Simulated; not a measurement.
Consider the redistribution: `CC(C)[O][GaH2]` + `[BH2][Zn][SiH3]` → `[SiH3][Zn][GaH2]` + `BOC(C)C`.

Computed with an electronic-structure code on PBE0-D4/def2-TZVP structures; ΔE is electronic, products minus reactants. CBS: MP2 limit from def2 TZ/QZ plus the TZ coupled-cluster correction, frozen cores. DFT in def2-TZVPP. B3LYP here is the variant with VWN-RPA as its local correlation; programs differ in this. For Ga outer-core shells are correlated without core-valence functions, which leaves a few kJ/mol of doubt a bond. Scalar relativity is left out up to krypton. Each species was taken in one conformer, which may not be the lowest.

```
             level  ΔE (kJ/mol)  difference from CCSD(T)/CBS
         revPBE-D4       -153.4                         -1.0
        r2SCAN0-D4       -160.3                         -7.9
           ωB97M-V       -158.6                         -6.2
             B3LYP       -167.1                        -14.7
       HF/def2-SVP       -171.0                        -18.6
    MP2/def2-TZVPP       -146.4                          6.0
CCSD(T)/def2-TZVPP       -148.7                          3.7
     HF/def2-QZVPP       -165.9                        -13.5
SCS-MP2/def2-QZVPP       -148.5                          3.9
      HF/CBS(def2)       -165.7                        -13.3
       CCSD(T)/CBS       -152.4                            0
```

Largest T1 diagnostic among the species: 0.014.

Leaving LDA and LC-ωPBE aside and taking each functional with its dispersion term where it has one, the values, not all of them listed here, spread over 12.4 kJ/mol, from BHLYP-D4 to ωB97X-V. LDA lies −3.2 kJ/mol from PBE without D4. From BLYP to BHLYP (50 % exact exchange), in def2-TZVPP and without D4, ΔE moves by −3.1 kJ/mol. The D4 term adds +6.2 kJ/mol with B3LYP and +3.1 kJ/mol with PBE0; it sums over pairs of atoms, weighted by their polarisabilities, and B3LYP, whose exchange is more repulsive, gets the larger term.

CCSD(T)/CBS has its own doubt, a few kJ/mol and more with outer-core shells, so smaller differences from it don't rank the levels.

Wall times of runs on species here (8 to 14 atoms): revPBE-D4/def2-TZVPP single point (4 runs), 1.8 to 7.5 s each on 2 to 4 threads; PBE0-D4/def2-TZVPP single point (4 runs), 2.9 to 14 s each on 2 to 4 threads; r2SCAN0-D4/def2-TZVPP single point (4 runs), 4.1 to 16 s each on 2 to 4 threads; wB97M-V/def2-TZVPP single point (4 runs), 11 to 34 s each on 2 to 4 threads; CCSD(T)/def2-SVP single point (2 runs), 7 to 32 s each on 4 threads; CCSD(T)/def2-TZVPP single point (2 runs), 3.6 to 12 min each on 4 threads. They ran on Arm Neoverse V1 or Intel Xeon at 2.5 GHz (where recorded). Some hosts were shared, so the times are rough. The program was a development build.
